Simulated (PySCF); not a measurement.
# A computed series [M(PH3)]2+

Computed with PySCF 2.14.0, PBE0, def2-SVP on the ligands, density fitting, scalar-relativistic core potentials, no spin-orbit coupling, vacuum. Each member is relaxed from one template within its symmetry. Distances are means of the shortest metal–ligand contacts, charges and spins Mulliken's; removal energies are rigid, with the ligand's formal charge and no counterpoise, so too large; for an anion taken off a cation in vacuum most of it is the attraction of opposite charges, and multiply charged cations can part far more cheaply with an electron moved from ligand to metal. lcecp potentials hold a fixed number of 4f electrons in the core, out of states, spins and gaps.

| metal | basis on the metal | point group | M–PH3 (Å) | charge on M (e) | removal of one PH3 (eV) | unstable modes (below −25 cm⁻¹) |
| --- | --- | --- | --- | --- | --- | --- |
| Ce | lcecp-0-SVP with ECP48 | C3v | 3.241 | 1.69 | 1.79 | 0 |
| Sm | lcecp-0-SVP with ECP52 | C3v | 3.160 | 1.65 | 1.96 | 0 |
| Gd | lcecp-0-SVP with ECP54 | C3v | 3.124 | 1.64 | 2.02 | 0 |
| Tm | lcecp-0-SVP with ECP59 | C3v | 3.057 | 1.58 | 2.23 | 0 |
| Pb | def2-SVP with ECP60 | C3v | 2.894 | 1.46 | 3.40 | 0 |
| No | Stuttgart RSC 1997 with ECP60 | C3v | 2.928 | 1.65 | 2.66 | 0 |

Q: What does the calculation give for Yb, def2-SVP with ECP28?

A: point group: C3v, M–PH3 (Å): 2.967, charge on M (e): 1.58, removal of one PH3 (eV): 2.42, unstable modes (below −25 cm⁻¹): 0.
```xyz
5

Yb    0.0000    0.0000   -0.4038
P     0.0000    0.0000    2.5630
H     1.2742    0.0000    3.1853
H    -0.6371    1.1035    3.1853
H    -0.6371   -1.1035    3.1853
```

From Ce to Tm the M–PH3 distance shrinks by 0.18 Å, the lanthanide contraction, and the energy to remove one PH3 rises by 0.44 eV.

One start shape was tried for each, so a minimum needn't be the lowest isomer. Oxidation states forced by the potential, rare, strongly oxidising or of another configuration in reality: [Ce(PH3)]2+, [Gd(PH3)]2+.

Time and hardware: 27 of the runs behind this (PySCF; inputs of 5 atoms) took 0.1 to 42 s of wall time each (median 5.1 s), on 2 threads of various Arm Neoverse and Intel Xeon processors. The hosts were shared with other jobs.
